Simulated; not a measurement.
`[CH3][GeH]([OH])[F]` + `CCO` → `CC[O][GeH]([CH3])[F]` + H₂O  (ligand exchange at a Ge–O bond)

Computed with an electronic-structure code on PBE0-D4/def2-TZVP structures; ΔE is electronic, products minus reactants. CBS: MP2 limit from def2 TZ/QZ plus the TZ coupled-cluster correction, frozen cores. This one scheme is used for every species. DFT in def2-TZVPP. B3LYP here is the variant with VWN-RPA as its local correlation; programs differ in this. For Ge outer-core shells are correlated without core-valence functions, which leaves a few kJ/mol of doubt a bond. Scalar relativity is left out up to krypton. One conformer a species, not always the lowest.

```tsv
level	ΔE (kJ/mol)	difference from CCSD(T)/CBS
r2SCAN-D4	-1.1	5.8
ωB97X-V	-1.3	5.6
B3LYP	3.2	10.1
MP2/def2-TZVPP	-6.1	0.8
SCS-MP2/def2-TZVPP	-4.1	2.8
CCSD/def2-TZVPP	-3.5	3.4
HF/def2-QZVPP	2.8	9.7
SCS-MP2/def2-QZVPP	-5.2	1.7
HF/CBS(def2)	2.7	9.6
MP2/CBS(def2)	-8.1	-1.2
CCSD(T)/CBS	-6.9	0
```

Largest T1 diagnostic among the species: 0.011.

The D4 term adds −6.4 kJ/mol with B3LYP and −3.9 kJ/mol with PBE0; it sums over pairs of atoms, weighted by their polarisabilities, and B3LYP, whose exchange is more repulsive, gets the larger term. In def2-TZVPP, CCSD(T) changes the Hartree–Fock value by −8.1 kJ/mol (the triples alone add −1.3 kJ/mol) and MP2 changes it by −9.4 kJ/mol.

CCSD(T)/CBS has its own doubt, a few kJ/mol and more with outer-core shells, so smaller differences from it don't rank the levels.

Wall-clock times of runs on species here (3 to 9 atoms): CCSD(T)/def2-QZVPP single point, 1.4 s on 2 threads; PBE0-D4/def2-TZVP vibrational analysis (3 runs), 0.8 to 86 s each on 2 to 4 threads. The processor was Arm Neoverse V1 (where recorded). Some hosts were shared, so the times are rough. The program was a development build.
